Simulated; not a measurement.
Isoelectronic series with 14 electrons, each ion in its NIST ground configuration. Method: Dirac Kohn-Sham, PBE, spin-unpolarised, spherical densities, finite nucleus; open shells fill j = l - 1/2 first; Fermi nuclear charge, rms radius of each element as measured or else 0.836 A^(1/3) + 0.57 fm; computed with a radial shooting solver on a logarithmic mesh with Libxc functionals. Total energies (hartree) and orbital eigenvalues (eV) (* marks an orbital that is empty in some or all of the ions):

ion    configuration  E (hartree)     3p3/2*      3p1/2      3s1/2      2p3/2      2p1/2
Pt64+   [Ne] 3s2 3p2  -13606.9725  -6991.665  -7465.994  -7647.871  -16648.71  -18421.80
Hg66+   [Ne] 3s2 3p2  -14410.9155  -7422.530  -7958.417  -8147.846  -17633.35  -19630.17
Pb68+   [Ne] 3s2 3p2  -15245.1663  -7867.056  -8471.093  -8668.273  -18647.46  -20891.46
Po70+   [Ne] 3s2 3p2  -16110.7304  -8325.338  -9004.742  -9209.845  -19691.18  -22207.99
Rn72+   [Ne] 3s2 3p2  -17008.6212  -8797.479  -9560.144  -9773.277  -20764.67  -23582.33
Ra74+   [Ne] 3s2 3p2  -17940.4875  -9283.573  -10138.17  -10359.60  -21868.04  -25017.30
Th76+   [Ne] 3s2 3p2  -18907.3674  -9783.733  -10739.74  -10969.58  -23001.45  -26515.97
U78+    [Ne] 3s2 3p2  -19910.7948  -10298.07  -11365.90  -11604.25  -24165.04  -28081.79
Pu80+   [Ne] 3s2 3p2  -20952.6073  -10826.68  -12017.79  -12264.79  -25358.97  -29718.56
Cm82+   [Ne] 3s2 3p2  -22035.2414  -11369.68  -12696.71  -12952.74  -26583.33  -31430.64
Cf84+   [Ne] 3s2 3p2  -23159.3844  -11927.20  -13403.99  -13668.75  -27838.36  -33222.57
Fm86+   [Ne] 3s2 3p2  -24327.6901  -12499.35  -14141.21  -14414.51  -29124.18  -35099.73
No88+   [Ne] 3s2 3p2  -25542.9940  -13086.26  -14910.14  -15191.84  -30440.91  -37068.16
Rf90+   [Ne] 3s2 3p2  -26807.2310  -13688.05  -15712.68  -16002.06  -31788.76  -39134.50
Sg92+   [Ne] 3s2 3p2  -28124.4588  -14304.84  -16551.10  -16847.71  -33167.80  -41306.69
Hs94+   [Ne] 3s2 3p2  -29497.8731  -14936.76  -17427.90  -17730.84  -34578.20  -43593.55
Ds96+   [Ne] 3s2 3p2  -30928.9656  -15583.97  -18345.68  -18652.54  -36020.22  -46004.48

Cost: 17 timed runs behind this took 0.05 to 2.7 s of wall time each (median 0.05 s), on one thread of Arm Neoverse V2. The hosts were shared, so the times are rough.
